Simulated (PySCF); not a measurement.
## Property card for `FC(F)(c1cccc(c1)[CH2+])F`

C8H6F3 (charge +1).
Structure used (PBE0-D3(BJ)/def2-SVP), in Å, numbered top down from 1:
```xyz
17
C8H6F3 angstrom
C     -2.5584   -0.9683   -0.1927
C     -1.4008   -0.2478   -0.0453
C     -1.4509    1.1513    0.2831
C     -0.2825    1.8625    0.4368
C      0.9481    1.2069    0.2708
C      1.0265   -0.1639   -0.0536
C      2.3937   -0.8008   -0.2201
F      3.0206   -0.2594   -1.2553
F      3.1220   -0.5893    0.8683
F      2.2821   -2.1068   -0.4177
C     -0.1264   -0.8917   -0.2119
H     -3.5408   -0.5007   -0.0669
H     -2.5360   -2.0355   -0.4394
H     -2.4228    1.6358    0.4086
H     -0.3023    2.9248    0.6868
H      1.8765    1.7732    0.3978
H     -0.0800   -1.9550   -0.4600
```

Some functional groups and rings: benzene ring, CF3 group and C–F bond.

**PBE0-D3(BJ)/def2-SVP geometry optimisation, gas phase (PySCF)**

- Rotational constants A, B, C: 2.161, 0.761, 0.624 GHz

**wB97X-D/def2-SVPD ground state and vertical TDDFT (core frozen in the response) (PySCF)**

* HOMO energy: -15.06 eV
* LUMO energy: -7.54 eV
* HOMO–LUMO gap: 7.52 eV
* Lowest singlet excitation: 3.34 eV (371 nm, f = 0.034)
* Strongest line among the 10 lowest singlet transitions: S2 at 4.80 eV (258 nm, f = 0.377)
* Lowest triplet excitation (Tamm–Dancoff): 2.30 eV
* Static isotropic polarisability: 92.7 au
* Electronic spatial extent ⟨r²⟩ about the centre of nuclear charge: 1711 bohr²

From PBE0/pcSseg-1 ground state and GIAO shieldings, non-relativistic (PySCF):

* Lowest Hirshfeld atomic charge: -0.07 e on F8/F9
* Highest Hirshfeld atomic charge: +0.27 e on C7
* 13C chemical shifts (computed TMS as zero) by class: 216.9 (C1), 175.2 (C5), 165.6 (C3), 157.6 (C11), 147.1 (C6), 146.0 (C2), 141.8 (C4), 124.4 (C7) ppm
* 1H chemical shifts (computed TMS as zero) by class: 9.58 (H12/H13), 9.46 (H16), 8.97 (H17), 8.87 (H14), 8.65 (H15) ppm
* Isotropic shieldings of nuclei other than C and H, by class: 255 (F8/F9/F10) ppm
* Mayer bond orders between heavy atoms: C1–C2 1.63, C2–C3 1.15, C3–C4 1.52, C4–C5 1.36, C5–C6 1.28, C6–C7 0.96, C7–F8 1.02, C7–F9 1.02, C7–F10 1.01, C6–C11 1.50, C11–C2 1.12

From B3LYP/pcJ-1 indirect spin-spin coupling, non-relativistic, gas phase; spin–dipole term left out for some pairs (PySCF):

- Largest of the computed one-bond spin–spin couplings (means over like bonds): 19F–13C -343.5 (F8–C7 and 2 like it), 13C–1H +188.7 (C4–H15), 13C–1H +185.8 (C11–H17), 13C–1H +184.0 (C3–H14), 13C–1H +180.7 (C1–H12 and 1 like it), 13C–1H +180.6 (C5–H16) Hz

Monoisotopic mass of the ion (most abundant isotopes, electron mass counted): 159.0416 u.

No computed singlet falls in the visible range (750 to 380 nm, 1.65 to 3.26 eV); S1 lies 0.08 eV above its blue end. The principal polarisabilities are 53.5, 94.7 and 129.9 au; their mean is the isotropic value. The polarisability is 13.74 Å³ as a volume (1 au = 0.148185 Å³), or 1.16 au for each of the 80 electrons. S1 lies 4.18 eV below the HOMO–LUMO gap; its leading configuration is HOMO→LUMO, weight 0.99. The largest Löwdin shares of the HOMO are 0.21 on C3, 0.21 on C11, 0.20 on C6 and 0.20 on C4. The 10 singlets span 3.34 to 6.96 eV, and their oscillator strengths add up to 0.60. The vertical singlet–triplet gap S1 − T1 is 1.04 eV (TDDFT singlet less Tamm–Dancoff triplet; S1: HOMO→LUMO, weight 0.99; T1: HOMO→LUMO, weight 0.96).

 NMR classes are plain means over equivalent atoms (diastereotopic ones count apart unless rotation or inversion swaps them), as if these changed places fast; in this geometry the members of some classes differ.

Wall-clock times with 17 atoms in the input: PBE0/pcSseg-1 NMR shielding, 47 s; TDDFT wB97X-D/def2-SVPD, 64 s; B3LYP/pcJ-1 indirect spin-spin coupling, 82 s; PBE0-D3(BJ)/def2-SVP geometry optimisation, 1.9 min. They ran on 2 threads of Intel Xeon. The times give a sense of scale, and aren't a controlled comparison. The hosts were shared with other jobs, which can slow a run.
